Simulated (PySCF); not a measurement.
The aim was a calculation of N$_{2}$, charge +1, doublet, at a GFN2-xTB geometry (a state made from the parent by changing its charge; the spin is typed, not shown lowest) with CCSD/3-21G (PySCF).

Input for PySCF:
```python
from pyscf import gto, scf, cc

mol = gto.Mole()
mol.atom = '''
N    -0,00000000   -0.00000000   -0.53416778
N     0.00000000    0.00000000    0.53416778
'''
mol.basis = '3-21g'
mol.charge = 1
mol.spin = 1
mol.verbose = 4
mol.build()

mf = scf.UHF(mol)
mf.kernel()

mycc = cc.CCSD(mf)
mycc.kernel()
print('E(CCSD) = %.10f' % mycc.e_tot)
```

What the program printed (banner, timings and long lists left out):

```
PySCF version 2.14.0

[INPUT] verbose = 4
[INPUT] num. atoms = 2
[INPUT] num. electrons = 13
[INPUT] charge = 1
[INPUT] spin (= nelec alpha-beta = 2S) = 1
[INPUT] symmetry False subgroup None
[INPUT] Mole.unit = angstrom
[INPUT] Symbol           X                Y                Z      unit          X                Y                Z       unit  Magmom
[INPUT]  1 N      0.000000000000   0.000000000000   0.000000000000 AA    0.000000000000   0.000000000000   0.000000000000 Bohr   0.0
[INPUT]  2 N      0.000000000000   0.000000000000   0.534167780000 AA    0.000000000000   0.000000000000   1.009430808767 Bohr   0.0

nuclear repulsion = 48.542207721851
number of shells = 10
number of NR pGTOs = 30
number of NR cGTOs = 18
basis = 3-21g
ecp = {}

******** <class 'pyscf.scf.uhf.UHF'> ********
method = UHF
initial guess = minao
damping factor = 0
level_shift factor = 0
DIIS = <class 'pyscf.scf.diis.CDIIS'>
diis_start_cycle = 1
diis_space = 8
diis_damp = 0
SCF conv_tol = 1e-09
SCF conv_tol_grad = None
SCF max_cycles = 50
direct_scf = True
direct_scf_tol = 1e-13
number electrons alpha = 7  beta = 6
Set gradient conv threshold to 3.16228e-05
init E= -108.644080009195

cycle= 1 E= -103.152902671543  delta_E= 5.49  |g|= 0.243  |ddm|= 3.11
cycle= 2 E= -103.178003356681  delta_E= -0.0251  |g|= 0.0566  |ddm|= 3.78
cycle= 3 E= -103.179297465448  delta_E= -0.00129  |g|= 0.0136  |ddm|= 0.237
cycle= 4 E= -103.179439940698  delta_E= -0.000142  |g|= 0.00398  |ddm|= 0.252
cycle= 5 E= -103.179456054124  delta_E= -1.61e-05  |g|= 0.00059  |ddm|= 0.206
cycle= 6 E= -103.179456377554  delta_E= -3.23e-07  |g|= 8.73e-05  |ddm|= 0.016
cycle= 7 E= -103.179456383855  delta_E= -6.3e-09  |g|= 1.1e-05  |ddm|= 0.00397
cycle= 8 E= -103.179456383957  delta_E= -1.02e-10  |g|= 1.51e-06  |ddm|= 0.000684
Extra cycle  E= -103.179456383958  delta_E= -1.48e-12  |g|= 4.97e-07  |ddm|= 3.59e-05
converged SCF energy = -103.179456383958  <S^2> = 0.75297822  2S+1 = 2.002976

******** <class 'pyscf.cc.uccsd.UCCSD'> ********
CC2 = 0
CCSD nocc = (np.int64(7), np.int64(6)), nmo = (18, 18)
max_cycle = 50
direct = 0
conv_tol = 1e-07
conv_tol_normt = 1e-06
diis_space = 6
diis_start_cycle = 0
diis_start_energy_diff = 1e+09
Init t2, MP2 energy = -0.126240525908803
Init E_corr(UCCSD) = -0.12624052590894
cycle = 1  E_corr(UCCSD) = -0.133513334946431  dE = -0.00727280904  norm(t1,t2) = 0.0272214
cycle = 2  E_corr(UCCSD) = -0.135725575918054  dE = -0.00221224097  norm(t1,t2) = 0.00951622
cycle = 3  E_corr(UCCSD) = -0.136814126570725  dE = -0.00108855065  norm(t1,t2) = 0.00406315
cycle = 4  E_corr(UCCSD) = -0.136799090439351  dE = 1.50361314e-05  norm(t1,t2) = 0.000768757
cycle = 5  E_corr(UCCSD) = -0.136797120665178  dE = 1.96977417e-06  norm(t1,t2) = 0.000127215
cycle = 6  E_corr(UCCSD) = -0.136798718142678  dE = -1.5974775e-06  norm(t1,t2) = 2.89229e-05
cycle = 7  E_corr(UCCSD) = -0.136798603904433  dE = 1.14238245e-07  norm(t1,t2) = 5.42675e-06
cycle = 8  E_corr(UCCSD) = -0.136798600238245  dE = 3.66618846e-09  norm(t1,t2) = 1.0949e-06
cycle = 9  E_corr(UCCSD) = -0.136798607674532  dE = -7.43628742e-09  norm(t1,t2) = 2.98403e-07
UCCSD converged
E(UCCSD) = -103.3162549916328  E_corr = -0.1367986076745324
E(CCSD) = -103.3162549916
```

**Question.** What went wrong, and how is it mended?

**Answer.** A coordinate of atom 1 has a decimal comma. The run ends without an error, but with the wrong result: -103.31625 Eh against -107.98073 Eh for the correct input (4.66 Eh). Signs: nuclear repulsion 48.54 Eh in place of 24.27 Eh; <S^2> 0.75 in place of 0.76. Mend: use a decimal point.
```diff
 mol.atom = '''
-N    -0,00000000   -0.00000000   -0.53416778
+    N    -0.00000000   -0.00000000   -0.53416778
```
